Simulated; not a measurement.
All-electron atom: C2+ in [He] 3d2 (not the ground configuration). Method: scalar-relativistic Kohn-Sham, exchange-only B88, spin-polarised, spherical densities, finite nucleus; open shells are filled with parallel spins first; Fermi nuclear charge, rms radius 2.4702 fm; computed with a radial shooting solver on a logarithmic mesh with Libxc functionals.

Normalised radial functions P(r) = r R(r), r in bohr:

r,1s up,3d up
0.02571,0.6158,0.0000
0.03216,0.7409,0.0000
0.04024,0.8829,0.0001
0.04994,1.0338,0.0001
0.06247,1.2000,0.0003
0.07816,1.3674,0.0005
0.09778,1.5231,0.0009
0.1223,1.6493,0.0017
0.153,1.7251,0.0032
0.1915,1.7287,0.0058
0.2395,1.6433,0.0105
0.2997,1.4638,0.0186
0.3749,1.2033,0.0324
0.4691,0.8956,0.0550
0.5868,0.5893,0.0906
0.7342,0.3325,0.1442
0.9185,0.1542,0.2198
1.149,0.0568,0.3236
1.438,0.0157,0.4458
1.784,0.0032,0.5551
2.232,0.0004,0.6210
2.793,0.0000,0.6047
3.494,0.0000,0.4983
4.371,0.0000,0.3362
5.468,0.0000,0.1786
6.841,0.0000,0.0712
8.559,0.0000,0.0200

1s up: eigenvalue -334.80 eV, 0 radial nodes, <r> = 0.268 bohr, 90 % of the charge inside 0.480 bohr. 3d up: eigenvalue -13.538 eV, 0 radial nodes, <r> = 2.86 bohr, 90 % of the charge inside 4.33 bohr.

Empty levels of this run are not shown, since the potential may be unsettled where no density lies.

Timing: the calculation behind this needed 0.14 s on one thread (processor not recorded).
